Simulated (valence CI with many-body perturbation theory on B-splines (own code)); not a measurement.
Results of a calculation; reference values are marked as such.
**Hyperfine factors and g values of Mc¹⁰⁹⁺**

Level of theory: valence CI with perturbative core correlation (CI+MBPT): four valence electrons over a frozen Dirac-Fock core [He], radial functions for each j: 11 s, 11 p, 10 d, 8 f, 5 g, 2 h, with the one-electron correlation potential Σ1, the two-electron term Σ2, the three-electron term Σ3, Breit, model QED; selected CI, second order for the rest, scaled by the run's own slope (own B-spline code, finite nucleus).

No measured spectrum was set against this ion. As an estimate, large intervals hold to a few tenths of a per cent, small ones and those within an open d or f shell to about a per cent. Among the levels kept, up to 2000 cm⁻¹ of a level comes from second order outside the variational space, and about a tenth of that is noise between levels of different J, which matters for small intervals. The start configuration was taken from a lighter ion of the sequence.

A/g_I is the dipole constant over the nuclear g factor μ/I (μ in nuclear magnetons, uniformly magnetised nucleus), B/Q the quadrupole constant per barn. Both hold the static response of the core; the bare values leave it out. Large factors of s and p1/2 electrons are usually good to 5 to 10 %; those of open d and f shells near neutrality can be off by tens of per cent, and small factors of p3/2, d and f electrons come from cancelling terms and can be off by a factor of two or in sign, in half-filled shells by more. B is blank for J = 1/2, where it vanishes, and for nearly pure S terms. Energies count from the lowest level. Levels with J = 0 are left out.

Levels are named by their leading jj configuration (3d3/2^4 stands for four electrons in 3d with j = 3/2), which in mixed levels can hold well under half, so a name can repeat and another be missing. Letters in brackets count levels of one name in rising energy.

| Level | E (eV) | g | A/g_I (MHz) | A/g_I bare | B/Q (MHz/b) | B/Q bare |
| --- | --- | --- | --- | --- | --- | --- |
| (2s^2 2p1/2 2p3/2) J=1 | 13076 | 1.424 | -3.07e+07 | -3.05e+07 | 4130000 | 4140000 |
| (2s^2 2p1/2 2p3/2) J=2 | 13083 | 1.061 | 3.81e+07 | 3.81e+07 | 8120000 | 8130000 |
| (2s 2p1/2^2 2p3/2) J=2 | 13584 | 1.401 | 8.29e+07 | 8.22e+07 | 8160000 | 8170000 |
| (2s 2p1/2^2 2p3/2) J=1 | 13759 | 1.085 | -7.57e+07 | -7.47e+07 | 4320000 | 4330000 |
| (2s^2 2p3/2^2) J=2 | 26316 | 1.240 | 3720000 | 3790000 | 151000 | 151000 |
| (2s 2p1/2 2p3/2^2) J=2 [a] | 26655 | 1.497 | 5.10e+07 | 5.05e+07 | 484000 | 484000 |
| (2s 2p1/2 2p3/2^2) J=3 | 26686 | 1.222 | 7.98e+07 | 7.93e+07 | -18900 | -19000 |
| (2s 2p1/2 2p3/2^2) J=2 [b] | 26891 | 0.977 | -5720000 | -5240000 | -334000 | -334000 |
| (2s 2p1/2 2p3/2^2) J=1 [a] | 26896 | 1.241 | -6180000 | -5980000 | -5010000 | -5010000 |
| (2s 2p1/2 2p3/2^2) J=1 [b] | 26898 | 1.213 | 1.28e+08 | 1.27e+08 | 4610000 | 4610000 |
| (2p1/2^2 2p3/2^2) J=2 | 27436 | 1.243 | 3510000 | 3690000 | 147000 | 147000 |
| (2s^2 2p1/2 3s) J=1 | 33144 | 1.227 | 1.17e+08 | 1.17e+08 | -37200 | -37200 |
| (2s^2 2p1/2 3p1/2) J=1 | 33270 | 0.559 | 9.28e+07 | 9.27e+07 | -8810 | -8820 |
| (2s 2p1/2^2 3s) J=1 | 33624 | 1.904 | 2.07e+08 | 2.05e+08 | 6180 | 6180 |
| (2s 2p1/2^2 3p1/2) J=1 | 33776 | 1.236 | 1.83e+08 | 1.81e+08 | -8720 | -8720 |
| (2s^2 2p1/2 3p3/2) J=2 | 37185 | 1.098 | 3.63e+07 | 3.63e+07 | 2800000 | 2800000 |
| (2s^2 2p1/2 3p3/2) J=1 | 37190 | 1.488 | -3.39e+07 | -3.38e+07 | 1410000 | 1410000 |
| (2s^2 2p1/2 3d3/2) J=2 | 37298 | 0.697 | 3.60e+07 | 3.59e+07 | 544000 | 546000 |
| (2s^2 2p1/2 3d3/2) J=1 | 37323 | 0.821 | -3.47e+07 | -3.47e+07 | 276000 | 277000 |
| (2s 2p1/2^2 3p3/2) J=2 | 37669 | 1.437 | 8.12e+07 | 8.05e+07 | 2790000 | 2790000 |
| (2s 2p1/2^2 3p3/2) J=1 | 37688 | 1.148 | -7.89e+07 | -7.81e+07 | 1420000 | 1420000 |
| (2s 2p1/2^2 3d3/2) J=2 | 37784 | 1.038 | 8.10e+07 | 8.02e+07 | 523000 | 525000 |
| (2s 2p1/2^2 3d3/2) J=1 | 37785 | 0.481 | -7.97e+07 | -7.90e+07 | 264000 | 265000 |
| (2s^2 2p1/2 3d5/2) J=3 | 38066 | 1.055 | 2.38e+07 | 2.38e+07 | 474000 | 476000 |
| (2s^2 2p1/2 3d5/2) J=2 | 38066 | 1.272 | -2.32e+07 | -2.32e+07 | 399000 | 400000 |
| (2s 2p1/2^2 3d5/2) J=3 | 38535 | 1.281 | 5.39e+07 | 5.34e+07 | 469000 | 471000 |
| (2s 2p1/2^2 3d5/2) J=2 | 38560 | 1.043 | -5.34e+07 | -5.29e+07 | 376000 | 377000 |
| (2s 2p3/2^3) J=2 | 40041 | 1.390 | 8.38e+07 | 8.31e+07 | -8390000 | -8400000 |
| (2s 2p3/2^3) J=1 | 40216 | 1.092 | -7.66e+07 | -7.56e+07 | -3960000 | -3970000 |
| (2p1/2 2p3/2^3) J=1 | 40625 | 1.424 | -3.12e+07 | -3.09e+07 | -4150000 | -4150000 |
| (2p1/2 2p3/2^3) J=2 | 40631 | 1.058 | 3.83e+07 | 3.83e+07 | -8430000 | -8440000 |

A run of the calculation behind this took 1.8 min on one thread of Arm Neoverse V2. The host was shared, so the time is rough.
